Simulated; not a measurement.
Results of a calculation; reference values are marked as such.
Pu LXXVI, 19 electrons, occupied as [Ar] 3d1 (the NIST ground configuration). Level of theory: scalar-relativistic Kohn-Sham, LB94 model potential, spin-polarised, spherical densities, finite nucleus; open shells are filled with parallel spins first (spin-orbit coupling, left out, can overturn this in heavy ions); Fermi nuclear charge, rms radius 5.8948 fm (a radial shooting solver on a logarithmic mesh with Libxc functionals).

Radial electron density D(r) = 4 pi r^2 rho(r):

```
   r/bohr * D(r) (the largest magnitude, 172, reaches the edge; | marks zero)
0.0005925 |   *
0.0006627 |    *
0.0007354 |    *
0.0008225 |     *
0.0009127 |      *
 0.001013 |       *
 0.001133 |        *
 0.001257 |         *
 0.001395 |           *
  0.00156 |             *
 0.001731 |              *
 0.001936 |                *
 0.002148 |                  *
 0.002384 |                    *
 0.002666 |                       *
 0.002958 |                         *
 0.003283 |                            *
 0.003672 |                              *
 0.004074 |                                 *
 0.004557 |                                   *
 0.005056 |                                      *
  0.00561 |                                       *
 0.006275 |                                         *
 0.006963 |                                          *
 0.007788 |                                           *
 0.008642 |                                           *
 0.009589 |                                          *
  0.01073 |                                         *
   0.0119 |                                        *
  0.01321 |                                       *
  0.01477 |                                      *
  0.01639 |                                     *
  0.01833 |                                     *
  0.02034 |                                      *
  0.02257 |                                        *
  0.02525 |                                            *
  0.02801 |                                               *
  0.03108 |                                                  *
  0.03477 |                                                     *
  0.03858 |                                                      *
  0.04315 |                                                     *
  0.04788 |                                                 *
  0.05312 |                                            *
  0.05942 |                                     *
  0.06593 |                              *
  0.07375 |                         *
  0.08183 |                       *
   0.0908 |                       *
   0.1016 |                        *
   0.1127 |                          *
    0.125 |                          *
   0.1399 |                        *
   0.1552 |                    *
   0.1736 |               *
   0.1926 |          *
   0.2137 |     *
    0.239 |  *
   0.2652 |*
   0.2943 *
   0.3292 *
   0.3653 *
   0.4086 *
   0.4533 *
```

D(r) has 3 maxima, at r = 0.00824, 0.0386, 0.122 bohr, and minima at 0.0169, 0.0865 bohr, inside which lie 1.85, 10.53 electrons.

Time and hardware: the run behind this took 0.27 s (wall time) on one thread (processor not recorded).
